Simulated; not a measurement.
Polarisabilities and homonuclear dispersion coefficients (atomic units). Level of theory: scalar-relativistic Kohn-Sham, LDA (Slater exchange, VWN5 correlation), spin-polarised, spherical densities, finite nucleus; open shells are filled with parallel spins first (spin-orbit coupling, left out, can overturn this in heavy ions); Fermi nuclear charge, rms radius of each element as measured or else 0.836 A^(1/3) + 0.57 fm (a radial shooting solver on a logarithmic mesh with Libxc functionals). Response by self-consistent Sternheimer equations with the Hartree and adiabatic LDA kernel, the relativistic mass of each level held fixed and spin-orbit coupling left out. For heavy and open-shell atoms this level of theory can miss by tens of per cent. "Uncoupled" leaves out the induced potential. Quadrupole and octupole values are given only where no p, d or f shell is open.

species       configuration  alpha1 (bohr^3)  alpha1, uncoupled  alpha2 (bohr^5)  alpha3 (bohr^7)     C6     C8  recommended alpha1
Bh+       [Rn] 5f14 6d4 7s2            31.19              60.60                -                -  337.0      -                   -
Hf        [Xe] 4f14 5d2 6s2            94.77              197.6                -                -   1202      -           103 +/- 6
Ge2+          [Ar] 3d10 4s2            9.851              17.14            28.83            158.1  37.92  680.1                   -
Pa2+           [Rn] 5f2 6d1            23.57              38.58                -                -  172.3      -                   -
Po+                [Hg] 6p3            25.74              40.51                -                -      -      -                   -
Hg+      [Xe] 4f14 5d10 6s1            18.25              32.92            95.09            904.9  138.5   3459                   -

Recommended values: Schwerdtfeger and Nagle, table of static dipole polarisabilities (2023 update), measured or computed.

Cost: 6 timed runs behind this took 1.1 to 3.7 s of wall time each (median 3.4 s), on one thread (processor not recorded).
